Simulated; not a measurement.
H2Si2, SMILES `[Si]=[SiH2]` (charge 0, multiplicity 3).

Cartesian coordinates (Å):
SMILES: [Si]=[SiH2]
```xyz
4

Si     2.1614    -0.0532     0.0115
Si    -0.1217     0.0030    -0.0006
H     -1.0490    -1.1646    -0.0053
H     -0.9906     1.2148    -0.0056
```
Charge 0, spin multiplicity 3.

### Question
Give the CASSCF energy and the corrected energy for the program with frozen-core SC-NEVPT2@CASSCF(2e,2o)/cc-pVTZ // B3LYP-D3(BJ)/def2-TZVP.

### Answer

```yaml
CASSCF energy: -578.9490 Ha
corrected_energy: -579.1418 Ha
```
